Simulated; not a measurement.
Results of a calculation; reference values are marked as such.
How relativity changes the ionisation of neutral curium ([Rn] 5f7 6d1 7s2) to Cm+ ([Rn] 5f7 7s2). Spin-unpolarised spherical Kohn-Sham, BLYP, point nucleus unless stated (finite: rms radius 5.8153 fm), a radial shooting solver on a logarithmic mesh with Libxc functionals. A level marked "c x" has the speed of light scaled by that factor and shares open shells by 2j + 1; other Dirac levels either fill j = l - 1/2 first or share by 2j + 1.

level,E(Cm) (hartree),E(Cm+) (hartree),IE (eV),HOMO,<r> HOMO (bohr)
non-rel.,-28397.8940,-28397.6388,6.945,7s,4.510
scalar-rel.,-31227.0000,-31226.8135,5.075,6d,3.225
"scalar-rel., finite nucleus",-31200.5570,-31200.3701,5.085,6d,3.222
"Dirac, 2j+1 shares",-31367.7723,-31367.5852,5.093,6d5/2,3.354
"Dirac, low j first",-31367.9373,-31367.7391,5.393,6d3/2,3.103
"Dirac, 2j+1 shares, finite nucleus",-31340.7168,-31340.5293,5.104,6d5/2,3.351
"Dirac, c x 1.25",-30084.7058,-30084.4940,5.764,6d5/2,3.129
"Dirac, c x 5",-28488.1397,-28487.8871,6.872,6d5/2,2.862

NIST Atomic Spectra Database: 5.992 eV (measured). The relativistic part of the total energy of Cm is -2943 hartree (Dirac, 2j+1 shares, finite nucleus), 10 % of the non-relativistic value. Spin polarisation and multiplet splitting of open shells are left out at every level.

Beside tabulated values, note that relativity, absent from the non-relativistic runs, is large for the heavy elements, and spin-unpolarised runs miss the spin-polarisation part of the exchange energy of open shells, and scalar-relativistic runs lack spin-orbit coupling.

Timing: 16 timed runs behind this needed 0.17 to 0.47 s of wall time each (median 0.36 s), on one thread (processor not recorded).
